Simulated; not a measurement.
Results of a calculation; reference values are marked as such.
Radius at which the density falls to 0.001 e/bohr^3 (bohr) across the periodic table, ions of charge +4 in their NIST ground configurations, period by period with the f blocks last; some elements are not shown. Level of theory: Dirac Kohn-Sham, PBE, spin-unpolarised, spherical densities, finite nucleus; open shells fill j = l - 1/2 first; Fermi nuclear charge, rms radius of each element as measured or else 0.836 A^(1/3) + 0.57 fm (a radial shooting solver on a logarithmic mesh with Libxc functionals).

C 1.06  N 2.16  O 2.13  F 2.07  Ne 2.01
Mg 1.90  Al 1.84  Si 1.79  P 2.76  S 2.80  Cl 2.82  Ar 2.78
K 2.72  Ca 2.66  Sc 2.59  Ti 2.52  V 2.54  Cr 2.54  Mn 2.53  Fe 2.51  Co 2.49  Ni 2.46  Cu 2.44  Zn 2.41  Ga 2.38  Ge 2.36  As 2.84  Se 2.93  Br 3.04  Kr 3.05
Rb 3.03  Sr 2.99  Zr 2.89  Nb 3.00  Mo 3.03  Tc 3.03  Ru 3.01  Rh 2.97  Pd 2.94  Ag 2.90  Cd 2.86  In 2.81  Sn 2.77  Sb 3.13  Te 3.24  I 3.37  Xe 3.40
Cs 3.41  Ba 3.38  Lu 2.91  Hf 2.88  Ta 3.06  W 3.14  Re 3.17  Os 3.16  Ir 3.16  Pt 3.14  Au 3.11  Hg 3.08  Tl 3.04  Pb 3.01  Bi 3.20  Po 3.28  At 3.41  Rn 3.45
Fr 3.52  Ra 3.54  Lr 3.09  Rf 3.07  Db 3.25  Sg 3.34  Bh 3.38  Hs 3.38
La 3.35  Ce 3.31  Pr 3.27  Nd 3.23  Pm 3.19  Sm 3.16  Eu 3.13  Gd 3.10  Tb 3.07  Dy 3.04  Ho 3.01  Er 2.98  Tm 2.96  Yb 2.93
Ac 3.53  Th 3.50  Pa 3.47  U 3.44  Np 3.40  Pu 3.37  Am 3.33  Cm 3.30  Bk 3.27  Cf 3.23  Es 3.20  Fm 3.18  Md 3.15  No 3.12

Timing: 101 timed runs behind this took 0.03 to 3.3 s of wall time each (median 0.14 s), on one thread (processor not recorded).
